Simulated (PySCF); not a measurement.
Ground-state electric properties of a mixed set of molecules.

All values: PBE0/def2-SVPD (PySCF) at GFN2-xTB geometries, gas phase, one conformer each. Core orbitals are frozen in the response; Δα² is half the sum of the squared differences of the principal polarisabilities.

**Question.** Rank by HOMO–LUMO gap, lowest first.
A. `CC(=O)O/C=C(\F)CCl`
B. `c1(cccc(c1)C#C)S`
C. `Fc1ccncc1`
D. `c1cnoc1`
E. `n1cnoc1OC(F)F`
F. `C[C@@H]1COC=C(Cl)[C@@H]1F`

**Answer.** B (5.32 eV), A (6.31 eV), F (6.57 eV), C (6.84 eV), D (7.34 eV), E (7.69 eV).

**Question.** Rank by mean static polarisability, lowest first.
A. `C=C(F)/C=C/C#N`
B. `c1cnoc1`
C. `C=CC1=CC(F)=CN1`
D. `Fc1ccncc1`
E. `C#Cc1cccc(S)c1`
F. `C[C@@H]1COC=C(Cl)[C@@H]1F`

**Answer.** B (6.12 Å³), D (9.07 Å³), A (11.03 Å³), C (12.22 Å³), F (12.87 Å³), E (17.27 Å³).

All values together:

```
                   SMILES     formula  μ (D)  HOMO (eV)  LUMO (eV)  α (Å³)  Δα (Å³)  electrons  α per electron (Å³)
         C=Cc1cc(F)c[nH]1      C6H6FN   3.01      -5.94      -0.78   12.22     9.79         58                0.211
                Fc1ccncc1      C5H4FN   0.62      -7.70      -0.86    9.07     5.19         50                0.181
           C#Cc1cccc(S)c1       C8H6S   0.56      -6.56      -1.23   17.27    12.82         70                0.247
            FC(F)Oc1ncno1  C3H2F2N2O2   2.03      -8.67      -0.98    8.14     4.34         68                0.120
           C=C(F)/C=C/C#N      C5H4FN   4.10      -7.70      -2.52   11.03    11.95         50                0.221
C[C@@H]1COC=C(Cl)[C@@H]1F    C6H8ClFO   2.71      -6.78      -0.21   12.87     4.96         78                0.165
                  c1cnoc1      C3H3NO   2.97      -7.91      -0.57    6.12     2.88         36                0.170
       CC(=O)O/C=C(\F)CCl   C5H6ClFO2   1.96      -7.45      -1.14   13.00     7.57         78                0.167
```

Conformers: `[CH2:1]=[CH:2][c:3]1[cH:4][c:5]([F:6])[cH:7][nH:8]1` with C1–C2–C3–C4 0°; `[CH:1]#[C:2][c:3]1[cH:4][cH:5][cH:6][c:7]([SH:8])[cH:9]1` with C6–C7–S8–H 180°; `[F:1][CH:2]([F:3])[O:4][c:5]1[n:6][cH:7][n:8][o:9]1` with F1–C2–O4–C5 149°, C2–O4–C5–N6 -3°; `[CH2:1]=[C:2]([F:3])/[CH:4]=[CH:5]/[C:6]#[N:7]` with C1–C2–C4–C5 180°; `[CH3:1][C@@H:2]1[CH2:3][O:4][CH:5]=[C:6]([Cl:7])[C@@H:8]1[F:9]` with C1–C2–C3–O4 175°, C2–C3–O4–C5 41°, C3–O4–C5–C6 -8°, C5–C6–C8–F9 99°; `[CH3:1][C:2](=[O:3])[O:4]/[CH:5]=[C:6](\[F:7])[CH2:8][Cl:9]` with C1–C2–O4–C5 -177°, C2–O4–C5–C6 -178°, C5–C6–C8–Cl9 86°.

**Question.** How closely does the mean polarisability follow the number of electrons in this set?

**Answer.** The correlation coefficient is 0.66; α per electron runs from 0.120 to 0.247 Å³.

Time and hardware: 8 timed runs behind this (TDDFT PBE0/def2-SVPD; inputs of 8 to 17 atoms) needed 8.3 to 65 s of wall time each (median 37 s), on one thread of various Arm Neoverse and Intel Xeon processors. The hosts were shared with other jobs.
